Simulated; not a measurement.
All-electron atom: Ac2+ in [Rn] 7s1 (the NIST ground configuration). Calculated with a radial shooting solver on a logarithmic mesh with Libxc functionals: Dirac Kohn-Sham, PBE, spin-unpolarised, spherical densities, finite nucleus; Fermi nuclear charge, rms radius 5.6697 fm.

Unscreened Slater integrals over Kohn-Sham orbitals (cm^-1). Large and small components are both included.

\begin{tabular}{lr}
integral & value \\ \hline
F0(7s1/2,7s1/2) & 53172 \\
F0(7s1/2,6p3/2) & 63648 \\
G1(7s1/2,6p3/2) & 8055.2 \\
F0(7s1/2,6p1/2) & 64746 \\
G1(7s1/2,6p1/2) & 5335.5 \\
F0(7s1/2,6s1/2) & 65708 \\
G0(7s1/2,6s1/2) & 3218.9 \\
F0(6p3/2,6p3/2) & 98387 \\
F2(6p3/2,6p3/2) & 53972 \\
F0(6p3/2,6p1/2) & 103660 \\
G2(6p3/2,6p1/2) & 54260 \\
F0(6p3/2,6s1/2) & 108200 \\
G1(6p3/2,6s1/2) & 64944 \\
F0(6p1/2,6p1/2) & 110330 \\
F0(6p1/2,6s1/2) & 116230 \\
G1(6p1/2,6s1/2) & 79586 \\
F0(6s1/2,6s1/2) & 123530 \\
\end{tabular}

Timing: the calculation behind this needed 0.17 s on one thread of Arm Neoverse V2. The host was shared with other jobs, which can slow a run.
